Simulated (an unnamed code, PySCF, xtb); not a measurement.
Energy difference 6 R1 + R2 → P1 + 2 P2 + P3 + 3 P4, each structure at its B3LYP-D3(BJ)/def2-SVP stationary point, reached from a drawn start (curvature not checked).
R1, H2 (SMILES [H][H]) (charge 0, multiplicity 1):
```xyz
2

H      0.0000     0.0000     0.3804
H      0.0000     0.0000    -0.3804
```
P1, H2O (SMILES O) (charge 0, multiplicity 1):
```xyz
3

O      0.000     0.000     0.401
H      0.000     0.757    -0.200
H      0.000    -0.757    -0.200
```
P2: HCl (SMILES Cl), charge 0, multiplicity 1.
P3: NH3 (SMILES N), charge 0, multiplicity 1.
P4: SiH4 (SMILES [SiH4]), charge 0, multiplicity 1.
R2: Cl2H7NOSi3 (SMILES [SiH3]N[Si](Cl)(Cl)O[SiH3]), charge 0, multiplicity 1.

P less R. No zero-point or thermal terms. One arrangement of each flexible species, with no search for the lowest.

Frozen-core correlation throughout. CBS: X⁻³ extrapolation of the correlation energy, Hartree–Fock from the larger set.

Codes used: unnamed code (Gaussian orbitals); PySCF for the D3/D4 terms; xtb for the GFN methods. No computed number here is a measurement.

The comparison value is 400.7 kJ/mol (MP2/CBS(cc-pV(T+d)Z, cc-pV(Q+d)Z) + ΔCCSD(T)/cc-pV(D+d)Z). It is a level with limits of its own, not the exact answer.

Q: Order these levels by how close they come to the comparison value for the reaction energy, closest first: GFN1-xTB, PBE/def2-TZVPP, PBE-D4/def2-TZVPP, BLYP-D4/def2-TZVPP, SVWN5/def2-TZVPP. Give each level's value less the comparison value.

A: BLYP-D4/def2-TZVPP (9.7 kJ/mol), PBE-D4/def2-TZVPP (-20.5 kJ/mol), SVWN5/def2-TZVPP (-26.3 kJ/mol), PBE/def2-TZVPP (-55.3 kJ/mol), GFN1-xTB (-65.0 kJ/mol)

The unnamed code is a quantum-chemistry and plane-wave program.
